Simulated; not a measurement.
Results of a calculation; reference values are marked as such.
Minus the highest occupied eigenvalue as an estimate of the ionisation energy, Sr to Sr19+. The LB94 potential has the -1/r tail that LDA and GGA lack but no energy functional. Level of theory: Dirac Kohn-Sham, LB94 model potential, spin-unpolarised, spherical densities, finite nucleus; open shells fill j = l - 1/2 first; Fermi nuclear charge, rms radius 4.224 fm (a radial shooting solver on a logarithmic mesh with Libxc functionals).

[
 {"species": "Sr", "configuration": "[Kr] 5s2", "HOMO": "5s1/2", "-e(HOMO) (eV)": "6.292", "<r> (bohr)": "4.01", "IE, NIST (eV)": "5.695", "kind": "exp."},
 {"species": "Sr+", "configuration": "[Kr] 5s1", "HOMO": "5s1/2", "-e(HOMO) (eV)": "12.172", "<r> (bohr)": "3.59", "IE, NIST (eV)": "11.030", "kind": "exp."},
 {"species": "Sr2+", "configuration": "[Kr]", "HOMO": "4p3/2", "-e(HOMO) (eV)": "42.827", "<r> (bohr)": "1.56", "IE, NIST (eV)": "42.884", "kind": "exp."},
 {"species": "Sr3+", "configuration": "[Ar] 3d10 4s2 4p5", "HOMO": "4p3/2", "-e(HOMO) (eV)": "56.893", "<r> (bohr)": "1.50", "IE, NIST (eV)": "56.280", "kind": "semi-emp."},
 {"species": "Sr4+", "configuration": "[Ar] 3d10 4s2 4p4", "HOMO": "4p3/2", "-e(HOMO) (eV)": "71.818", "<r> (bohr)": "1.45", "IE, NIST (eV)": "71", "kind": "semi-emp."},
 {"species": "Sr5+", "configuration": "[Ar] 3d10 4s2 4p3", "HOMO": "4p3/2", "-e(HOMO) (eV)": "87.548", "<r> (bohr)": "1.40", "IE, NIST (eV)": "88", "kind": "theory"},
 {"species": "Sr6+", "configuration": "[Ar] 3d10 4s2 4p2", "HOMO": "4p1/2", "-e(HOMO) (eV)": "105.78", "<r> (bohr)": "1.33", "IE, NIST (eV)": "104", "kind": "theory"},
 {"species": "Sr7+", "configuration": "[Ar] 3d10 4s2 4p1", "HOMO": "4p1/2", "-e(HOMO) (eV)": "123.27", "<r> (bohr)": "1.29", "IE, NIST (eV)": "121.2", "kind": "semi-emp."},
 {"species": "Sr8+", "configuration": "[Ar] 3d10 4s2", "HOMO": "4s1/2", "-e(HOMO) (eV)": "162.65", "<r> (bohr)": "1.18", "IE, NIST (eV)": "158.3", "kind": "semi-emp."},
 {"species": "Sr9+", "configuration": "[Ar] 3d10 4s1", "HOMO": "4s1/2", "-e(HOMO) (eV)": "182.73", "<r> (bohr)": "1.15", "IE, NIST (eV)": "177.3", "kind": "exp."},
 {"species": "Sr10+", "configuration": "[Ar] 3d10", "HOMO": "3d5/2", "-e(HOMO) (eV)": "320.50", "<r> (bohr)": "0.487", "IE, NIST (eV)": "324.1", "kind": "exp."},
 {"species": "Sr11+", "configuration": "[Ar] 3d9", "HOMO": "3d5/2", "-e(HOMO) (eV)": "363.18", "<r> (bohr)": "0.475", "IE, NIST (eV)": "362", "kind": "theory"},
 {"species": "Sr12+", "configuration": "[Ar] 3d8", "HOMO": "3d5/2", "-e(HOMO) (eV)": "407.63", "<r> (bohr)": "0.463", "IE, NIST (eV)": "408", "kind": "theory"},
 {"species": "Sr13+", "configuration": "[Ar] 3d7", "HOMO": "3d5/2", "-e(HOMO) (eV)": "453.81", "<r> (bohr)": "0.452", "IE, NIST (eV)": "454", "kind": "theory"},
 {"species": "Sr14+", "configuration": "[Ar] 3d6", "HOMO": "3d5/2", "-e(HOMO) (eV)": "501.69", "<r> (bohr)": "0.442", "IE, NIST (eV)": "499", "kind": "theory"},
 {"species": "Sr15+", "configuration": "[Ar] 3d5", "HOMO": "3d5/2", "-e(HOMO) (eV)": "551.25", "<r> (bohr)": "0.433", "IE, NIST (eV)": "562", "kind": "theory"},
 {"species": "Sr16+", "configuration": "[Ar] 3d4", "HOMO": "3d3/2", "-e(HOMO) (eV)": "605.04", "<r> (bohr)": "0.421", "IE, NIST (eV)": "612", "kind": "theory"},
 {"species": "Sr17+", "configuration": "[Ar] 3d3", "HOMO": "3d3/2", "-e(HOMO) (eV)": "658.11", "<r> (bohr)": "0.412", "IE, NIST (eV)": "665", "kind": "theory"},
 {"species": "Sr18+", "configuration": "[Ar] 3d2", "HOMO": "3d3/2", "-e(HOMO) (eV)": "712.77", "<r> (bohr)": "0.404", "IE, NIST (eV)": "722", "kind": "theory"},
 {"species": "Sr19+", "configuration": "[Ar] 3d1", "HOMO": "3d3/2", "-e(HOMO) (eV)": "769.01", "<r> (bohr)": "0.396", "IE, NIST (eV)": "774", "kind": "theory"}
]

Reference values: NIST Atomic Spectra Database (exp. = measured, semi-emp. = semi-empirical, theory = theoretical value adopted there). Spin polarisation and multiplet splitting are left out.

Beside tabulated values, note that spin-unpolarised runs miss the spin-polarisation part of the exchange energy of open shells.

Run times: 20 timed runs behind this took 0.09 to 5.3 s of wall time each (median 0.11 s), on one thread (processor not recorded).
